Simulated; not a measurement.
Relaxation path of C2H2F2Si (intended: SMILES FC1=C[Si@@H]1F) (H6 moved onto Si4). Level of theory: PBE/def2-TZVP, restricted as run.

```xyz
7

F      1.9372     1.5313     0.2334
C      1.1142     0.4669     0.0544
C      0.9756    -0.9339    -0.3051
Si    -0.5056    -0.1350     0.0828
F     -1.3547     0.4873    -1.2344
H     -1.1449    -1.4066    -0.2850
H     -1.0219    -0.0100     1.4539
```
Charge 0, spin multiplicity 1.

Energy above the end point at the optimiser's evaluations (trial steps that it rejected included):

(evaluation, kcal/mol): (1, 106.82); (2, 60.34); (3, 41.06); (4, 23.74); (5, 20.71); (6, 14.77); (7, 10.21); (8, 6.82); (9, 3.92); (10, 1.47); (11, 0.25); (12, 0.02); (13, 0.34); (14, 0.00); (15, 0.00)

Distances along the way (Å):

| evaluation | C2–Si4 | C3–H6 | Si4–H6 |
|---|---|---|---|
| 1 | 1.73 | 2.17 | 1.47 |
| 3 | 1.99 | 2.77 | 1.51 |
| 6 | 2.56 | 2.78 | 1.49 |
| 9 | 2.92 | 2.82 | 1.49 |
| 12 | 3.03 | 2.71 | 1.49 |
| 15 | 3.03 | 2.71 | 1.49 |

Outcome: it rearranges, SMILES FC#C[SiH2]F; minimum (Cs). Another start of this set ends 60.3 kcal/mol lower at this level (C#C[SiH](F)F; Cs).
